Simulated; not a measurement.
Reactions of ClFH$_{2}$SSn (`[F][SnH]([SH])[Cl]`).

Computed with an electronic-structure code on PBE0-D4/def2-TZVP structures; ΔE is electronic, products minus reactants. CBS: MP2 limit from def2 TZ/QZ plus the TZ coupled-cluster correction, frozen cores. This one scheme is used for every species, atoms too. DFT in def2-TZVPP. B3LYP here is the variant with VWN-RPA as its local correlation; programs differ in this. Open shells (•) are unrestricted, without spin–orbit coupling. Spin–orbit coupling would lower the free atoms: a little for Cl, F, S; strongly for Sn. Elements past krypton have def2 core potentials. For Sn outer-core shells are correlated without core-valence functions, so the limit isn't a true one: a few kJ/mol of doubt a bond, and 10 to 20 or more in all where bonds break to atoms. One conformer a species, not always the lowest.

| reaction | ωB97X-V (kJ/mol) | r2SCAN-D4 (kJ/mol) | B3LYP-D4 (kJ/mol) | CCSD(T)/CBS(def2) (kJ/mol) |
| --- | --- | --- | --- | --- |
| `[F][SnH]([SH])[Cl]` + CH₃OH → `C[O][SnH]([SH])[Cl]` + H–F | 34 | 34 | 31 | 22 |
| `[F][SnH]([SH])[Cl]` → Cl• + F• + 2 H• + S• + Sn• | 1696 | 1683 | 1646 | 1698 |
| `[F][SnH]([SH])[Cl]` + `CC` → `C[CH2][SnH]([F])[Cl]` + H₂S | 69 | 74 | 72 | 66 |
| `[F][SnH]([SH])[Cl]` + CH₃SH → `C[S][SnH]([F])[Cl]` + H₂S | -3 | -4 | -5 | -5 |
| `[F][SnH]([SH])[Cl]` + H₂ → `[SH][SnH2][Cl]` + H–F | 41 | 46 | 42 | 37 |
| `[F][SnH]([SH])[Cl]` + NH₃ → `[NH2][SnH]([F])[Cl]` + H₂S | 54 | 60 | 59 | 56 |
| `[F][SnH]([SH])[Cl]` → HCl + `[F][Sn][SH]` | 61 | 51 | 28 | 52 |
| `[F][SnH]([SH])[Cl]` + HCl → `[SH][SnH]([Cl])[Cl]` + H–F | -25 | -26 | -29 | -34 |
| `[F][SnH]([SH])[Cl]` → H–F + `[SH][Sn][Cl]` | 38 | 24 | -1 | 18 |
| `[F][SnH]([SH])[Cl]` → `[F][Sn][Cl]` + H₂S | 22 | 17 | -8 | 17 |

Largest T1 diagnostic: 0.016, for `[F][Sn][SH]`.

Wall times of runs on species here (2 to 11 atoms): PBE0-D4/def2-TZVPP single point (18 runs), 0.05 to 12 s each on 2 to 4 threads; PBE0-D4/def2-TZVP vibrational analysis (17 runs), 0.15 s to 2.5 min each on 2 to 4 threads, plus one NVIDIA H100 GPU for one of the runs. They ran on various AMD EPYC and Intel Xeon processors (where recorded). Some hosts and some GPUs were shared with other jobs. The program was a development build.
